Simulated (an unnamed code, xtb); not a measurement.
One start relaxed at several levels (xtb for GFN2-xTB, else the unnamed code in def2-TZVP; correlated levels with the program's default frozen cores; the unnamed code runs restricted): CaH2, start shape: bent 150.

```xyz
3

Ca    -0.1068    -0.2265    -0.2384
H     -0.0487     1.5367    -1.1875
H      0.1555    -1.3103     1.4258
```
Charge 0, spin multiplicity 1.

Bonds are judged by distance (1.2 times the sum of covalent radii, 1.32 for bridging hydrogen, 1.5 where pieces are held stiffly; atoms across a flat four-ring of two O, N, S or halogen bridges, and doubly bridged s-block atoms, are not joined).

```json
[
 {"level": "GFN2-xTB", "first stationary point": "minimum", "lowering from it (kcal/mol)": "0.0", "final structure": "same bonds, bent, 140°", "point group": "C2v", "Ca–H bonds (Å)": "1.767", "lowest mode (cm⁻¹)": "315", "rough cost (core-s, shared machine)": "-"},
 {"level": "HF", "first stationary point": "minimum", "lowering from it (kcal/mol)": "0.0", "final structure": "same bonds, linear", "point group": "D∞h", "Ca–H bonds (Å)": "2.084", "lowest mode (cm⁻¹)": "187", "rough cost (core-s, shared machine)": "9"},
 {"level": "r2SCAN0", "first stationary point": "minimum", "lowering from it (kcal/mol)": "0.0", "final structure": "same bonds, bent, 149°", "point group": "C2v", "Ca–H bonds (Å)": "2.033", "lowest mode (cm⁻¹)": "199", "rough cost (core-s, shared machine)": "20"},
 {"level": "MP2", "first stationary point": "minimum", "lowering from it (kcal/mol)": "0.0", "final structure": "same bonds, linear", "point group": "D∞h", "Ca–H bonds (Å)": "2.051", "lowest mode (cm⁻¹)": "86", "rough cost (core-s, shared machine)": "20"},
 {"level": "CCSD(T)", "first stationary point": "minimum", "lowering from it (kcal/mol)": "0.0", "final structure": "same bonds, linear", "point group": "D∞h", "Ca–H bonds (Å)": "2.061", "lowest mode (cm⁻¹)": "69", "rough cost (core-s, shared machine)": "40"}
]
```

MP2, CCSD(T): Frozen core orbitals: 5, fewer than the noble-gas cores hold.
